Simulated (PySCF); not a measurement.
Here is a job for PySCF.
```python
from pyscf import gto, scf, dft, solvent

mol = gto.M(
    atom='''
Si    0.02441370   -0.96242705    0.03263363
Si    1.67909227    0.63173729    0.25167308
O    -1.34709551   -0.32660511   -0.57368985
C    -2.07583016    0.76381776   -0.11242008
H     0.21365250   -1.98747296   -0.98746461
H    -0.26714792   -1.60964049    1.32567853
H     1.45587077    1.55903930    1.37280719
H     2.99366096    0.02710701    0.48049329
H     1.82241482    1.50187871   -0.92343508
H    -2.52751589    0.54617683    0.85947118
H    -2.86797229    0.97349731   -0.83280458
H    -1.44030130    1.64900519   -0.01100078
''',
    basis='6-31g',
    verbose=4,
)

mf = dft.RKS(mol)
mf.xc = 'pbe'
mf = mf.PCM()
mf.with_solvent.method = 'IEF-PCM'
mf.with_solvent.eps = 7.4257
mf.kernel()
```

Q: What does this run give for the dipole moment, Mulliken (on the basis functions themselves) charges in atom order, number of basis functions, total energy, nuclear repulsion energy?

A: 
The dipole moment comes out as 1.52 D. The Mulliken (on the basis functions themselves) charges in atom order comes out as Si1 0.63, Si2 0.07, O3 -0.67, C4 -0.22, H5 -0.07, H6 -0.10, H7 -0.05, H8 -0.05, H9 -0.05, H10 0.16, H11 0.18, H12 0.17, the number of basis functions comes out as 60 and the total energy is -696.5361 Eh. The nuclear repulsion energy is 225.2663 Eh.
